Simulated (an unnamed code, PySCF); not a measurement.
Reaction 2 R1 → P1, each structure at its B3LYP-D3(BJ)/def2-TZVP stationary point, reached from a drawn start (curvature not checked).
P1, H4O2 (SMILES O.O) (charge 0, multiplicity 1):
```xyz
6

O     -1.6530    -0.0166     0.0000
H     -0.6868     0.0770     0.0000
H     -1.9967     0.8815     0.0000
O      1.2438     0.0175     0.0000
H      1.5462    -0.4796     0.7681
H      1.5462    -0.4796    -0.7681
```
R1: H2O (SMILES O), charge 0, multiplicity 1.

P less R. No zero-point or thermal terms. One arrangement of each flexible species, with no search for the lowest. No counterpoise correction.

Frozen-core correlation throughout.

Programs: unnamed code; PySCF for M06-2X and the D3/D4 terms. All values are computed, each at the level named.

```csv
level,reaction energy (kcal/mol)
PBE/def2-TZVPPD,-5.07
BLYP/def2-TZVPPD,-4.13
revPBE-D3(BJ)/def2-TZVPPD,-4.43
B97M-V/def2-TZVPPD,-4.98
PBE0-D4/def2-TZVPPD,-5.29
BHLYP-D3(BJ)/def2-TZVPPD,-5.37
M06-2X/def2-TZVPPD,-5.09
CAM-B3LYP/def2-TZVPPD,-5.25
MP2/aug-cc-pVTZ,…
```

Fill in the missing entries.


- MP2/aug-cc-pVTZ, reaction energy (kcal/mol): -5.18
